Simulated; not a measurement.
The same path of Al2Cl2H4O2 (10 atoms, charge 0, multiplicity 1) was run twice with different band settings. Lost on the way: Cl4–Al7, O6–H10. Made: O2–H10.

All numbers below come from RKS B3LYP-D4/def2-SVP.

Relaxed end points:

```xyz
10
Properties=species:S:1:pos:R:3
Al -0.182 0.346 0.609
O -0.571 -0.910 1.685
H -1.095 -1.687 1.474
Cl 2.014 0.339 -0.051
Cl -1.407 0.798 -1.046
O 0.262 1.805 1.633
Al 2.077 2.206 1.383
H 2.884 1.860 2.693
H 2.284 3.487 0.494
H -0.211 1.969 2.460
```

```xyz
10
Properties=species:S:1:pos:R:3
Al 0.284 0.387 0.229
O -0.483 -0.631 1.732
H -1.454 -0.640 1.674
Cl 1.495 -0.971 -0.845
Cl -1.586 0.913 -0.657
O 1.053 1.555 1.217
Al 2.041 2.866 1.664
H 2.250 3.104 3.216
H 2.693 3.787 0.558
H -0.237 -0.156 2.545
```

Common settings: movable images 7; climbing image yes; spring 5.0 eV/Å²; start path through a guess of the saddle point; force threshold 0.05 eV/Å; iteration limit 60; end points relaxed.

| run | optimiser | largest step |
| --- | --- | --- |
| 1 | quadratic models (default) | default |
| 2 | fire | 0.02 Å |

What does each run give, and how far can it be trusted?

Run 1: converged after 26 iterations, highest image 1.087 eV above the first end. A vibrational analysis at the climbing image gives one clearly imaginary mode, 1117i cm⁻¹, and a faint second one (40i cm⁻¹) that may be numerical noise or a soft torsion: probably a first-order saddle point.
Run 2: not converged after 60 iterations, highest image 1.343 eV above the first end. The band didn't meet its force threshold, so its energies are provisional: the largest band force was still 0.10 eV/Å, and over the last iterations the top moved between 1.34 and 1.36 eV.
The orbitals stay closed-shell, which can raise the energy where a bond breaks towards radicals; this wasn't checked here.

Time and hardware: 5 timed runs behind this (1 unconverged or failed) lasted 20 s to 6.8 min of wall time each (median 43 s), on 4 threads of Intel Xeon 6975P-C (Granite Rapids). Among them: B3LYP-D4/def2-SVP relaxation (2 runs, 10 atoms), 20 to 38 s each; B3LYP-D4/def2-SVP vibrational analysis, 43 s; B3LYP-D4/def2-SVP path search (10 atoms), 3.2 min. The times give a sense of scale, and aren't a controlled comparison. The hosts were shared with other jobs. The program was a development build.
